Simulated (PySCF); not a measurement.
# Ionisation energy of Db(93+) by level of theory

Db(93+) [Ne] 3s2 (1S) → Db(94+) [Ne] 3s1 (2S), as a difference of total energies. All numbers are calculated (PySCF 2.14, scalar relativity by spin-free X2C-1e, in an even-tempered Gaussian basis (16 s from 40 bohr⁻², ratio 2.5; 13 p from 52 bohr⁻², ratio 2.5; 4 d from 180 bohr⁻², ratio 2.7; 4 f from 280 bohr⁻², ratio 2.7)). Correlated levels: outer shells: 1s2 frozen; virtual orbitals above 40 to 60 times the deepest correlated orbital energy dropped. The calculations carry no spin-orbit coupling.

```tsv
method	ionisation energy (eV)
UHF	16904.8
LDA	16910.9
PBE	16922.0
PBE0	16917.9
revPBE	16920.3
BHandHLYP	16913.7
MP2 (outer shells)	16907.7
```

**Question.** Estimate what r2SCAN gives.

**Answer.** 16905.2 eV, closest to UHF among the rows shown.

**Question.** Estimate what SCS-MP2 (outer shells) gives.

**Answer.** 16907.9 eV, closest to MP2 (outer shells) among the rows shown.

Breit and QED terms and the two-electron picture change are absent.

For comparison: 16900 ± 400 eV (theoretical estimate listed by NIST; NIST Atomic Spectra Database, ionization energies).
